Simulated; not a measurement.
Geometry optimisation, DFT LDA, scalar-relativistic, plane waves, PAW.

Input:

```yaml
accuracy: low
crystal:
  lattice:
    - [7.67918, 0.0, 0.0]
    - [0.0, 7.67918, 0.0]
    - [0.0, 0.0, 18.554362]
  atoms:
    - { symbol: H, position: [0.409392, 0.0, 0.0538957] }
    - { symbol: H, position: [0.090608, 0.0, 0.0538957] }
    - { symbol: H, position: [0.909392, 0.0, 0.0538957] }
    - { symbol: H, position: [0.590608, 0.0, 0.0538957] }
    - { symbol: H, position: [0.409392, 0.5, 0.0538957] }
    - { symbol: H, position: [0.090608, 0.5, 0.0538957] }
    - { symbol: H, position: [0.909392, 0.5, 0.0538957] }
    - { symbol: H, position: [0.590608, 0.5, 0.0538957] }
    - { symbol: Si, position: [0.25, 0.0, 0.1005424] }
    - { symbol: Si, position: [0.75, 0.0, 0.1005424] }
    - { symbol: Si, position: [0.25, 0.5, 0.1005424] }
    - { symbol: Si, position: [0.75, 0.5, 0.1005424] }
    - { symbol: Si, position: [0.25, 0.25, 0.1737058] }
    - { symbol: Si, position: [0.75, 0.25, 0.1737058] }
    - { symbol: Si, position: [0.25, 0.75, 0.1737058] }
    - { symbol: Si, position: [0.75, 0.75, 0.1737058] }
    - { symbol: Si, position: [0.0, 0.25, 0.2468692] }
    - { symbol: Si, position: [0.5, 0.25, 0.2468692] }
    - { symbol: Si, position: [0.0, 0.75, 0.2468692] }
    - { symbol: Si, position: [0.5, 0.75, 0.2468692] }
    - { symbol: Si, position: [0.0, 0.0, 0.3200326] }
    - { symbol: Si, position: [0.5, 0.0, 0.3200326] }
    - { symbol: Si, position: [0.0, 0.5, 0.3200326] }
    - { symbol: Si, position: [0.5, 0.5, 0.3200326] }
    - { symbol: Si, position: [0.25, 0.0969069, 0.3878064] }
    - { symbol: Si, position: [0.75, 0.0969069, 0.3878064] }
    - { symbol: Si, position: [0.25, 0.4030931, 0.3878064] }
    - { symbol: Si, position: [0.75, 0.4030931, 0.3878064] }
    - { symbol: H, position: [0.75, 0.0310198, 0.4610432] }
    - { symbol: H, position: [0.25, 0.4689802, 0.4610432] }
    - { symbol: H, position: [0.75, 0.4689802, 0.4610432] }
    - { symbol: B, position: [0.9189934, 0.343518, 0.5413477], spin: 1.0 }
    - { symbol: Cl, position: [0.9948296, 0.1299989, 0.5554145] }
    - { symbol: Cl, position: [1.0659829, 0.5159517, 0.5554145] }
    - { symbol: Cl, position: [0.6961678, 0.3846035, 0.5554145] }
magnetization:
  spin_polarized: true
basis:
  ecutwfc: 420.0
kpoints:
  mp_grid: { grid: [2, 2, 1] }
hamiltonian:
  xc: lda
  pseudopotentials: { kind: paw, paw: { folder: soft_1 } }
scf:
  occupations: { method: fermi_dirac, width: 0.02 }
  lower_state_search: "off"
relax:
  f_tol: 0.08
  max_steps: 25
  adjacent_minimum: "off"
  constraints: [{ sites: [0, 1, 2, 3, 4, 5, 6, 7, 8, 9, 10, 11] }]
```

Run as:

```bash
$ dft run input.yaml --threads 4 --pin off --max-ram 10240MiB --backend cpu --events-out ev --progress --plain --runs-dir out
```

Problem. Where does it end, and by what steps?

Solution. It converged. The threshold is loose, so the end isn't yet a minimum. The force dipped under the threshold on the way, but the program's further checks kept it going. Limits of this set-up: coarse k mesh, thin slab, slab without dipole correction, no dispersion correction for a molecule that may bind weakly, PAW files made for another functional, a typed lattice constant that wasn't relaxed here, low accuracy level. After 10 steps the energy has fallen by 1.659 eV; Cl35 moved furthest, 0.97 Å.

```json
{"step": "0", "energy less start (eV)": "0.0000", "largest force component (eV/Å)": "2.176", "accepted": "yes"}
{"step": "1", "energy less start (eV)": "-1.0338", "largest force component (eV/Å)": "0.816", "accepted": "yes"}
{"step": "2", "energy less start (eV)": "-1.3956", "largest force component (eV/Å)": "1.090", "accepted": "yes"}
{"step": "3", "energy less start (eV)": "-1.4052", "largest force component (eV/Å)": "1.291", "accepted": "yes"}
{"step": "4", "energy less start (eV)": "-1.6137", "largest force component (eV/Å)": "0.293", "accepted": "yes"}
{"step": "5", "energy less start (eV)": "-1.6437", "largest force component (eV/Å)": "0.148", "accepted": "yes"}
{"step": "6", "energy less start (eV)": "-1.6534", "largest force component (eV/Å)": "0.080", "accepted": "yes"}
{"step": "7", "energy less start (eV)": "-1.6495", "largest force component (eV/Å)": "0.244", "accepted": "no"}
{"step": "8", "energy less start (eV)": "-1.6578", "largest force component (eV/Å)": "0.057", "accepted": "yes"}
{"step": "9", "energy less start (eV)": "-1.6516", "largest force component (eV/Å)": "0.288", "accepted": "no"}
{"step": "10", "energy less start (eV)": "-1.6591", "largest force component (eV/Å)": "0.078", "accepted": "yes"}
```

```xyz
35
Lattice="7.6792 0.0000 0.0000 0.0000 7.6792 0.0000 0.0000 0.0000 18.5544" Properties=species:S:1:pos:R:3
H 3.144 0.000 1.000
H 0.696 0.000 1.000
H 6.983 0.000 1.000
H 4.535 0.000 1.000
H 3.144 3.840 1.000
H 0.696 3.840 1.000
H 6.983 3.840 1.000
H 4.535 3.840 1.000
Si 1.920 0.000 1.865
Si 5.759 0.000 1.865
Si 1.920 3.840 1.865
Si 5.759 3.840 1.865
Si 1.919 1.918 3.131
Si 5.761 1.920 3.134
Si 1.919 5.759 3.247
Si 5.761 5.761 3.244
Si 0.006 1.920 4.422
Si 3.834 1.925 4.415
Si -0.002 5.756 4.630
Si 3.843 5.754 4.623
Si -0.006 0.086 5.872
Si 3.842 0.087 5.855
Si 0.003 3.744 5.871
Si 3.845 3.746 5.868
Si 1.923 0.760 6.974
Si 5.750 0.718 7.054
Si 1.926 3.132 7.053
Si 5.763 3.108 7.045
H 5.731 0.212 8.469
H 1.916 3.631 8.471
H 5.764 3.615 8.464
B 6.970 2.777 10.566
Cl 7.974 1.494 9.962
Cl 7.606 4.386 10.651
Cl 5.367 2.435 11.125
```

Whether the end is a true minimum wasn't checked by a vibrational analysis.

Run time: 65 s on 4 threads of Intel(R) Xeon(R) 6975P-C (Granite Rapids) (shared host), peak memory 2.4 GiB.
